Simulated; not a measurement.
Reaction (hydrogenolysis of a C–Si bond): `F[SiH](F)C#C[SiH3]` + H₂ → `C#C[SiH](F)F` + SiH₄

Gas-phase electronic energies from the program, PBE0-D4/def2-TZVP geometries. CCSD(T)/CBS is the MP2 limit (def2-TZVPP, def2-QZVPP) plus CCSD(T) − MP2 in def2-TZVPP, frozen cores. This one scheme is used for every species. Functionals use def2-TZVPP. B3LYP here is the variant with VWN-RPA as its local correlation; programs differ in this. HSE06 is defined as in plane-wave codes.

`F[SiH](F)C#C[SiH3]`:

Cartesian coordinates in Å:
```
F -1.265 -2.067 -2.228
Si -1.300 -1.915 -0.654
F -0.664 -3.224 -0.034
C -0.301 -0.485 -0.174
C 0.327 0.494 0.171
Si 1.289 1.966 0.684
H -2.698 -1.809 -0.215
H 2.693 1.793 0.243
H 0.694 3.165 0.048
H 1.224 2.083 2.160
```

H₂:

Cartesian coordinates in Å:
```
H -0.275 -0.146 0.205
H 0.275 0.146 -0.205
```

`C#C[SiH](F)F`:

```xyz
7

C     1.057    0.223    1.649
C     0.406    0.101    0.643
Si   -0.543   -0.155   -0.874
F    -2.083    0.025   -0.560
F    -0.139    0.950   -1.931
H     1.631    0.338    2.540
H    -0.329   -1.483   -1.467
```

SiH₄:

Z-matrix (Å, degrees):
```
Si
H 1 1.485
H 1 1.485 2 109.5
H 1 1.485 2 109.5 3 -120.0
H 1 1.485 2 109.5 3 120.0
```

Is it downhill or uphill in electronic energy at CCSD(T)/CBS, and by how much? (Estimate.)

The calculation gave: Uphill: ΔE = +3.6 kcal/mol.

What do these levels give: B97M-V, PBE0-D4, HSE06-D4, B3LYP, r2SCANh, r2SCAN0, BHLYP, MP2/def2-SVP, SCS-MP2/def2-TZVPP, CCSD/def2-TZVPP, CCSD(T)/def2-TZVPP, SCS-MP2/def2-QZVPP? (Best estimate.)

Computed: B97M-V 3.0, PBE0-D4 3.3, HSE06-D4 3.4, B3LYP 1.8, r2SCANh 3.7, r2SCAN0 3.2, BHLYP 1.0, MP2/def2-SVP 2.1, SCS-MP2/def2-TZVPP 3.6, CCSD/def2-TZVPP 1.9, CCSD(T)/def2-TZVPP 2.9, SCS-MP2/def2-QZVPP 4.0 kcal/mol.

Largest T1 diagnostic among the species: 0.013.

In def2-TZVPP, CCSD(T) changes the Hartree–Fock value by +3.8 kcal/mol (the triples alone add +1.0 kcal/mol) and MP2 changes it by +5.7 kcal/mol. The D4 term adds +1.7 kcal/mol with B3LYP and +1.0 kcal/mol with PBE0; it sums over pairs of atoms, weighted by their polarisabilities, and B3LYP, whose exchange is more repulsive, gets the larger term.

Wall times of runs on species here (2 to 10 atoms): CCSD(T)/def2-SVP single point (4 runs), 0.1 to 6 s each on 2 to 4 threads; HSE06-D4/def2-TZVPP single point, 3.2 s on 2 threads; B97M-V/def2-TZVPP single point (4 runs), 0.15 to 8.5 s each on 2 to 4 threads; PBE0-D4/def2-TZVP relaxation (4 runs), 0.15 to 27 s each on 2 to 4 threads; CCSD(T)/def2-TZVPP single point (4 runs), 0.1 s to 3.3 min each on 2 to 4 threads; PBE0-D4/def2-TZVP vibrational analysis (4 runs), 0.15 s to 2.1 min each on 2 to 4 threads. The processor was Arm Neoverse V2 (where recorded). Some hosts were shared, and the program was a development build.
